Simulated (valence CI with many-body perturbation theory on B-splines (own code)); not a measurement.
Results of a calculation; reference values are marked as such.
# Basis-set convergence for Th⁶⁸⁺

Level of theory: relativistic CI+MBPT: four valence electrons over a frozen Dirac-Fock core [Ar], radial functions for each j: 7 s, 7 p, 8 d, 6 f, 4 g, 1 h, with the one-electron correlation potential Σ1, the two-electron term Σ2, the three-electron term Σ3, Breit, model QED; selected CI, second order for the rest, scaled by the run's own slope (own B-spline code, finite nucleus).

The last digits are not significant, and no measured levels were compared; by estimate large intervals hold to a few tenths of a per cent, small ones and those within an open d or f shell to about a per cent. The list stops below the first excitations out of the core. Only levels of the ground parity were solved; by the run's estimate the other parity begins above the list, which can be wrong where configurations are misplaced.

The reference run has the lowest level (3d3/2^4) J=0 and an ionisation energy of 8180.00 eV. Its largest variational space holds 14711 state functions.

Levels are named by their leading jj configuration (3d3/2^4 stands for four electrons in 3d with j = 3/2), which in mixed levels can hold well under half, so a name can repeat and another be missing.

Changed runs:
A. basis 6 s, 6 p, 5 d, 5 f, 1 g
B. basis 5 s, 5 p, 4 d, 4 f

Excitation energies of the reference run in cm⁻¹, and shifts in cm⁻¹:

```
                 Level  Reference      A      B
   (3d3/2^3 3d5/2) J=1    1387620   -245   -414
   (3d3/2^3 3d5/2) J=4    1500090    +39   +332
   (3d3/2^3 3d5/2) J=2    1552360    -18   +482
   (3d3/2^3 3d5/2) J=3    1582760   +8.6   +544
Ionisation energy (eV)    8180.00  -0.08  -0.13
```

Cost: 3 timed runs behind this took 23 to 36 s of wall time each, on one thread of Arm Neoverse N1. The hosts were shared, so the times are rough.
